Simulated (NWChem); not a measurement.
# AlH$_{3}$O$_{2}$F$_{2}$; SMILES of its parts O.[OH][Al]([F])[F]

```xyz
8

Al     0.0223    -0.2572     0.1458
F      0.9940     1.0731     0.4643
F     -1.5081    -0.2323     0.8260
O      0.7181    -1.7772    -0.1338
H      1.6574    -1.9540    -0.1713
O     -0.6443     0.5205    -1.5370
H     -1.6008     0.6271    -1.4168
H     -0.2664     1.4119    -1.5899
```
Atoms are numbered in this order, from 1.

All runs: NWChem. Pople sets run with spherical d functions. STO-3G and 3-21G are far too small for this property and stand as cheap habits. All runs use the structure optimised with PBE0/def2-SVP. Field at 589 nm.

| level | isotropic polarisability (bohr³) | anisotropy (bohr³) | relative time |
|---|---|---|---|
| B3LYP/STO-3G | 14.9 | 10.1 | 1 |
| B3LYP/6-31G* | 25.4 | 5.2 | 6 |
| B3LYP/def2-SVP | 24.5 | 5.2 | 5 |
| B3LYP/def2-SVPD | 34.3 | 3.4 | 30 |
| B3LYP/aug-cc-pVDZ | 34.4 | 3.5 | 40 |

Relative times are rough (shared machine, one core).
